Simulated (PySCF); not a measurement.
An unknown is described by computed data only.

Elements present: C, H, P and Si. Monoisotopic mass: 158.0681 u.

| Property | Result |
| --- | --- |
| 13C NMR | chemical shifts (computed TMS as zero) by class: 142.9 (1 C), 142.6 (1 C), 33.3 (2 C), 17.7 (1 C), 13.0 (2 C) ppm [GIAO PBE0/pcSseg-1] |
| Rotational structure | rotational constants A, B, C: 2.495, 0.661, 0.604 GHz [GFN2-xTB] |
| Dipole | 0.68 D [PBE0/pcSseg-1] |
| 1H NMR | chemical shifts (computed TMS as zero) by class: 6.58 (1 H), 6.53 (1 H), 6.05 (1 H), 4.36 (1 H), 2.06 (2 H), 1.30 (2 H), 1.17 (2 H), 1.00 (2 H), 0.98 (3 H) ppm [GIAO PBE0/pcSseg-1] |
| NMR, other nuclei | isotropic shieldings of nuclei other than C and H, by class: 378 (1 Si), 382 (1 P) ppm [GIAO PBE0/pcSseg-1] |

The electronic properties come from PySCF, for the isolated species, density fitting. Levels stand in brackets. Geometry: GFN2-xTB, one conformer, isolated molecule. GFN2-xTB frequencies show an imaginary mode (27i cm⁻¹), so this geometry is no minimum at that level. NMR classes are plain means over equivalent atoms (diastereotopic ones count apart unless rotation or inversion swaps them), as if these changed places fast.

Q: Which formula fits the mass and the elements?

A: C7H15PSi (calculated 158.0681). No other formula that holds each of these elements comes within 0.0003 u with a fitting electron parity and a possible valence count.

Q: Propose a structure and show how it fits.

A: Numbering: `[CH2:1]=[CH:2][SiH:3]1[CH2:4][CH2:5][P:6]([CH3:7])[CH2:8][CH2:9]1`. 7 carbons fall into 5 classes; from least to most shielded: terminal =CH2 carbon [C1] (142.9 ppm), alkene CH carbon [C2] (142.6 ppm), ring sp3 carbon bound to phosphorus [C5/C8] (33.3 ppm, 2 C), chain sp3 carbon bound to phosphorus [C7] (17.7 ppm), ring sp3 carbon bound to silicon [C4/C9] (13.0 ppm, 2 C). Hydrogen classes from least to most shielded: 1 H on an alkene CH carbon, C2 (6.58 ppm), 1 H on a terminal =CH2 carbon, C1 (6.53 ppm), 1 H on a terminal =CH2 carbon, C1 (6.05 ppm), 1 H on an SiH silicon, Si3 (4.36 ppm), 2 H on 2 like atoms (sp3 carbon bound to phosphorus), C5/C8 (2.06 ppm), 2 H on 2 like atoms (sp3 carbon bound to silicon), C4/C9 (1.30 ppm), 2 H on 2 like atoms (sp3 carbon bound to phosphorus), C5/C8 (1.17 ppm), 2 H on 2 like atoms (sp3 carbon bound to silicon), C4/C9 (1.00 ppm), 3 H on an sp3 carbon bound to phosphorus, C7 (0.98 ppm). The other shieldings belong to: 378 ppm, SiH silicon [Si3]; 382 ppm, phosphine phosphorus [P6]. The optimised geometry has point group Cs and is an asymmetric top. Structure: `C=C[SiH]1CCP(C)CC1`. Computed isomers that give other values at the same levels: `CC1=CP([SiH](C)C)CC1` (13C chemical shifts (computed TMS as zero) by class: 158.7 (1 C), 125.9 (1 C), 42.8 (1 C), 24.0 (1 C), 22.7 (1 C), -3.1 (2 C) ppm); `CC#C[C@@H](CC)[Si@H](C)P` (13C chemical shifts (computed TMS as zero) by class: 86.3 (1 C), 85.5 (1 C), 29.4 (1 C), 22.4 (1 C), 17.1 (1 C), 4.9 (1 C), 0.2 (1 C) ppm); `CC#C[C@@H](CC)[Si@@H](C)P` (13C chemical shifts (computed TMS as zero) by class: 86.9 (1 C), 85.3 (1 C), 27.0 (1 C), 22.4 (1 C), 16.5 (1 C), 4.9 (1 C), -2.8 (1 C) ppm). The assignments are read from this structure; whether some other isomer fits the data as well wasn't checked.

Cost: 4 timed runs behind this (PBE0/pcSseg-1 NMR shielding; inputs of 24 atoms) took 58 s to 2.7 min of wall time each, on one thread of various Arm Neoverse and Intel Xeon processors (where recorded). Some hosts were shared, so the times are rough.
